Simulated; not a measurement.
# Ligand exchange: SiH2F2 + C4H4F4 → SiH3F + C4H3F5

Gas-phase species: SiH2F2 `F[SiH2]F`, singlet; C4H4F4 `FC(F)/C=C\C(F)F`, singlet; SiH3F `F[SiH3]`, singlet; C4H3F5 `F/C(=C/C(F)F)C(F)F`, singlet. The partners trade F for H: Si–F and C–H bonds give way to Si–H and C–F.

Shapes, held fixed at every level: PBE0-D4/def2-TZVP. Flexible molecules stand in one conformer, not always the lowest. Programs: an electronic-structure code. The zero-point and thermal change to 298 K, harmonic and unscaled (PBE0-D4/def2-TZVP), is -7.4 kJ/mol.

| level | kind | ΔH(298 K) (kJ/mol) |
| --- | --- | --- |
| HF/def2-TZVPP | Hartree–Fock | +230.4 |
| r2SCAN-D4/def2-TZVPP | meta-GGA | +216.2 |
| wB97M-V/def2-TZVPP | range-separated hybrid | +220.6 |
| wB97X-V/def2-TZVPP | range-separated hybrid | +215.8 |
| MP2/def2-SVP | perturbation theory | +209.6 |
| CCSD(T)/def2-SVP | coupled cluster or CI | +200.0 |
| CCSD/def2-SVP | coupled cluster or CI | +203.1 |
| MP2/def2-TZVPP | perturbation theory | +236.2 |

MP2/def2-TZVPP gives ΔH(298 K) = +236.2 kJ/mol; the levels span +200.0 to +236.2. The median of the levels is +216.0. No measured value is set beside it here. MP2/def2-TZVPP lies outside the range of the other correlated levels here, so it shouldn't be taken on trust.

Cost: 24 timed runs behind this (inputs of 5 to 12 atoms) needed 0.25 s to 5 min of wall time each (median 7.3 s), on 2 to 4 threads of AMD EPYC 7R13 or Arm Neoverse V2 (where recorded), plus one NVIDIA H100 GPU for 6 of the runs. Some hosts and some GPUs were shared with other jobs. The program was a development build.
